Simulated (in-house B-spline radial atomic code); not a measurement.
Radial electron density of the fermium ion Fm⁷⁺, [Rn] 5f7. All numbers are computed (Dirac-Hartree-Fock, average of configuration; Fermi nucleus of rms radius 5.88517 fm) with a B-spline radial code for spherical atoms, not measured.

Columns: r (bohr), 4πr²n(r) (electrons per bohr), bar.

```
  0.0002     4.17 #
0.000248    5.742 #
0.000308     7.84 ##
0.000382    10.58 ##
0.000474    14.17 ###
0.000588    18.82 ####
0.000729    24.77 ######
0.000905    32.35 #######
 0.00112    41.69 #########
 0.00139    53.27 ############
 0.00173    67.32 ###############
 0.00214    83.12 ###################
 0.00266      101 #######################
  0.0033    119.5 ###########################
  0.0041    137.3 ###############################
 0.00508    151.9 ##################################
  0.0063    161.2 ####################################
 0.00782    163.4 ####################################
  0.0097    158.3 ###################################
   0.012    149.1 #################################
  0.0149    141.9 ################################
  0.0185    144.2 ################################
   0.023    159.8 ####################################
  0.0285    182.4 #########################################
  0.0354    197.1 ############################################
  0.0439      191 ###########################################
  0.0545    170.3 ######################################
  0.0676    161.3 ####################################
  0.0839    178.8 ########################################
   0.104    195.9 ############################################
   0.129    175.7 #######################################
    0.16    135.9 ##############################
   0.199    129.4 #############################
   0.247    146.4 #################################
   0.306    128.7 #############################
   0.379     81.4 ##################
   0.471    54.57 ############
   0.584    50.78 ###########
   0.725    42.29 #########
   0.899    28.77 ######
    1.12    18.84 ####
    1.38    11.74 ###
    1.72    5.254 #
    2.13    1.513 
    2.64   0.2419 
    3.28   0.0182 
    4.07 0.0005646 
    5.05 5.752e-06
```

On this grid the curve has 4 maxima, near 0.00782, 0.0354, 0.104, 0.247 bohr.

The 5f7/2 radial function P(r) = rR(r), positive near the nucleus, with its small component Q(r) (sign convention: Q ≈ (P' + κP/r)/2c):

```csv
r (bohr),P,Q
0.0185,0.002033,-0.0001749
0.0285,0.008868,-0.0007432
0.0439,0.03455,-0.002795
0.0676,0.1141,-0.008841
0.104,0.2966,-0.02188
0.16,0.5433,-0.03853
0.247,0.5499,-0.0415
0.379,-0.03747,-0.01779
0.584,-0.8932,0.01282
0.899,-1.107,0.02012
1.38,-0.6367,0.01026
2.13,-0.1699,0.002364
3.28,-0.01526,0.0001917
```

Cost: a run of the calculation behind this took 1.4 s of wall time on one thread (processor not recorded).
